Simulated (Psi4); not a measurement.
H4ClGaO, singlet, geometry from GFN2-xTB (such geometries of metal compounds can be far from the true shape).

Input for Psi4:
```
memory 2 GB

molecule mol {
0 1
  Ga    0.621070   -0.170897    0.011279
  H     1.220484   -0.808711    1.291820
  H     1.597334    0.397033   -1.051592
  Cl   -1.295423   -0.735592   -0.584850
  O     0.037858    1.728544    0.893367
  H    -0.898835    1.961639    0.881873
  H     0.547185    2.424544    1.323759
}

set basis cc-pv(d+d)z
set reference rks

energy('pbe0')
print_variables()
```

Problem. Estimate the dipole moment that PBE0/cc-pV(D+d)Z in Psi4 1.11 returns for this input.

Solution. 4.91 D

Problem. What is the computed nuclear repulsion energy (PBE0/cc-pV(D+d)Z)?

Solution. 273.3195 Eh

Problem. What is the computed number of basis functions (PBE0/cc-pV(D+d)Z)?

Solution. 84

Problem. Estimate the total energy that PBE0/cc-pV(D+d)Z returns for this input.

Solution. -2462.1034 Eh
